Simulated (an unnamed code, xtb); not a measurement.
One start relaxed at several levels (xtb for GFN2-xTB, else the unnamed code in def2-TZVP with def2 ECPs; the unnamed code runs restricted): [SnBr3]+ (intended: SMILES [Br][Sn+]([Br])[Br]), bond Sn1-Br4 stretched by 0.9 A.

```xyz
4

Sn    -0.0872    -0.1863     0.0608
Br     1.4177    -2.0379     0.9025
Br    -2.5589    -0.6074    -0.0922
Br     1.2284     2.8317    -0.8711
```
Charge +1, spin multiplicity 1.

Bonds are judged by distance (1.2 times the sum of covalent radii, 1.32 for bridging hydrogen, 1.5 where pieces are held stiffly; atoms across a flat four-ring of two O, N, S or halogen bridges, and doubly bridged s-block atoms, are not joined).

| level | first stationary point | lowering from it (kcal/mol) | final structure | point group | Br–Sn bonds (Å) | lowest mode (cm⁻¹) | rough cost (core-s, shared machine) |
|---|---|---|---|---|---|---|---|
| GFN2-xTB | minimum | 0.0 | same bonds | D3h | 2.531 | 42 | - |
| PBE | minimum | 0.0 | same bonds | D3h | 2.410 | 65 | 200 |
| PBE0 | not tested (no Hessian) | 0.0 | same bonds | D3h | 2.381 | - | 400 |
